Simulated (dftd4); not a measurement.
dftd4 was given this input:
```
$ dftd4 mol.xyz --func tpss --charge 0 --json dftd4.json --noedisp --property

# file mol.xyz
18

C     -0.67120000     1.11310000    -0.68100000
C      0.74460000     1.25770000    -0.12960000
C      1.45830000    -0.09140000    -0.13530000
C      0.67120000    -1.11310000     0.68100000
C     -0.74460000    -1.25770000     0.12960000
C     -1.45830000     0.09140000     0.13530000
H     -0.62190000     0.78380000    -1.72140000
H     -1.18010000     2.07930000    -0.65940000
H      1.30590000     1.97880000    -0.72800000
H      0.69690000     1.63700000     0.89380000
H      1.55240000    -0.44610000    -1.16420000
H      2.46480000     0.01750000     0.27470000
H      1.18010000    -2.07930000     0.65940000
H      0.62190000    -0.78380000     1.72140000
H     -1.30590000    -1.97880000     0.72800000
H     -0.69690000    -1.63700000    -0.89380000
H     -1.55240000     0.44610000     1.16420000
H     -2.46480000    -0.01750000    -0.27470000
```

**Question.** Estimate the partial charges in atom order that D4 for tpss run with dftd4 returns for this input.

**Answer.** C1 -0.17, C2 -0.17, C3 -0.17, C4 -0.17, C5 -0.17, C6 -0.17, H7 0.09, H8 0.08, H9 0.08, H10 0.09, H11 0.09, H12 0.08, H13 0.08, H14 0.09, H15 0.08, H16 0.09, H17 0.09, H18 0.08

**Question.** What dispersion energy does D4 for tpss give?

**Answer.** -12.60 kcal/mol
